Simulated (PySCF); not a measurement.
C4H7FO, SMILES CCO/C=C\F.

The structure is a stationary point at B3LYP-D3(BJ)/def2-SVP. The structure was generated by enumeration; whether it is a known compound was not checked. One conformer was computed; it need not be the lowest.

Two levels are set side by side: TDA-PBE/def2-SVPD (PySCF) and TDA-PBE0/def2-SVPD (PySCF). Vertical, same geometry. The lowest singlet is HOMO→LUMO+1 99 % with PBE and HOMO→LUMO 90 % with the other functional; states are paired by order. Differences are taken from unrounded values.

```tsv
quantity	TDA-PBE
lowest singlet excitation (eV)	5.27
lowest triplet excitation (TDA) (eV)	4.35
first bright state (f over 0.05) (eV)	6.75
its oscillator strength	0.07
```

Q: These are the TDA-PBE values. What does TDA-PBE0 give? (Estimate from the structure and the level; the computed values follow.)

A: 
```tsv
quantity	TDA-PBE0	TDA-PBE minus TDA-PBE0
lowest singlet excitation (eV)	5.91	-0.64
lowest triplet excitation (TDA) (eV)	4.31	0.04
first bright state (f over 0.05) (eV)	7.40	-0.65
its oscillator strength	0.29	-0.22
```

Functionals without exact exchange tend to place singlet excitations lower, as here. Differences between two approximate levels are no errors against the true value.

Rough cost on one machine, each run with all the roots and properties that it gave: TDA-PBE0 against TDA-PBE about 2 times.
